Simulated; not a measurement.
All-electron atom: Cu in [Ar] 3d9 4s1 4p1 (not the ground configuration). Method: scalar-relativistic Kohn-Sham, r2SCAN, spin-unpolarised, spherical densities, finite nucleus; meta-GGA in the generalised Kohn-Sham scheme; Fermi nuclear charge, rms radius 3.8823 fm; computed with a radial shooting solver on a logarithmic mesh with Libxc functionals.

Unscreened Slater integrals over Kohn-Sham orbitals (eV).

integral,value
"F0(4p,4p)",6.3237
"F2(4p,4p)",3.1437
"F0(4p,4s)",7.3692
"G1(4p,4s)",4.3640
"F0(4p,3d)",8.4852
"F2(4p,3d)",1.3803
"G1(4p,3d)",0.59293
"G3(4p,3d)",0.45330
"F0(4p,3p)",8.5794
"F2(4p,3p)",1.0103
"G0(4p,3p)",0.20957
"G2(4p,3p)",0.23408
"F0(4s,4s)",9.1774
"F0(4s,3d)",11.817
"G2(4s,3d)",1.2937
"F0(4s,3p)",12.061
"G1(4s,3p)",0.58344
"F0(3d,3d)",27.160
"F2(3d,3d)",12.297
"F4(3d,3d)",7.6027
"F0(3d,3p)",29.749
"F2(3d,3p)",13.860
"G1(3d,3p)",17.129
"G3(3d,3p)",10.349
"F0(3p,3p)",33.061
"F2(3p,3p)",16.511

Derived for the open shells (J is the average intra-shell exchange parameter used in DFT+U). 3d: Racah B = F2/49 - 5 F4/441 = 0.1648 eV, C = 35 F4/441 = 0.6034 eV, C/B = 3.66, F4/F2 = 0.618, J = (F2 + F4)/14 = 1.421 eV. 4p: J = F2/5 = 0.6287 eV.

The run behind this took 0.11 s of wall time on one thread (processor not recorded).
